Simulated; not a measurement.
The astatine ion At28+, 57 electrons, occupied as [Ar] 3d10 4s2 4p5 4d10 4f11 5s1 (not the ground configuration). Method: Dirac Kohn-Sham, LDA (Slater exchange, Perdew-Zunger correlation), spin-unpolarised, spherical densities, point nucleus; open shells are shared between the two j in proportion to 2j + 1; computed with a radial shooting solver on a logarithmic mesh with Libxc functionals.

Unscreened Slater integrals over Kohn-Sham orbitals (cm^-1). Large and small components are both included. Empty in this configuration: 5p1/2.

| integral | value |
|---|---|
| F0(5s1/2,5s1/2) | 289290 |
| F0(5s1/2,4f7/2) | 346000 |
| G3(5s1/2,4f7/2) | 40533 |
| F0(5s1/2,4f5/2) | 346780 |
| G3(5s1/2,4f5/2) | 39841 |
| F0(5s1/2,4d5/2) | 344230 |
| G2(5s1/2,4d5/2) | 41324 |
| F0(5s1/2,5p1/2) | 286200 |
| G1(5s1/2,5p1/2) | 197320 |
| F0(4f7/2,4f7/2) | 523260 |
| F2(4f7/2,4f7/2) | 273200 |
| F4(4f7/2,4f7/2) | 177240 |
| F6(4f7/2,4f7/2) | 129320 |
| F0(4f7/2,4f5/2) | 526150 |
| F2(4f7/2,4f5/2) | 274340 |
| F4(4f7/2,4f5/2) | 177890 |
| G2(4f7/2,4f5/2) | 272240 |
| G4(4f7/2,4f5/2) | 176590 |
| G6(4f7/2,4f5/2) | 128850 |
| F0(4f7/2,4d5/2) | 509140 |
| F2(4f7/2,4d5/2) | 254320 |
| F4(4f7/2,4d5/2) | 165180 |
| G1(4f7/2,4d5/2) | 274500 |
| G3(4f7/2,4d5/2) | 184370 |
| G5(4f7/2,4d5/2) | 133950 |
| F0(4f7/2,5p1/2) | 340690 |
| G4(4f7/2,5p1/2) | 36854 |
| F0(4f5/2,4f5/2) | 529110 |
| F2(4f5/2,4f5/2) | 275550 |
| F4(4f5/2,4f5/2) | 178610 |
| F0(4f5/2,4d5/2) | 511720 |
| F2(4f5/2,4d5/2) | 254570 |
| F4(4f5/2,4d5/2) | 165020 |
| G1(4f5/2,4d5/2) | 272550 |
| G3(4f5/2,4d5/2) | 183150 |
| G5(4f5/2,4d5/2) | 133080 |
| F0(4f5/2,5p1/2) | 341470 |
| G2(4f5/2,5p1/2) | 39391 |
| F0(4d5/2,4d5/2) | 503230 |
| F2(4d5/2,4d5/2) | 256820 |
| F4(4d5/2,4d5/2) | 173730 |
| F0(4d5/2,5p1/2) | 339020 |
| G3(4d5/2,5p1/2) | 37803 |
| F0(5p1/2,5p1/2) | 283260 |

Timing: the run behind this took 0.2 s of wall time on one thread (processor not recorded).
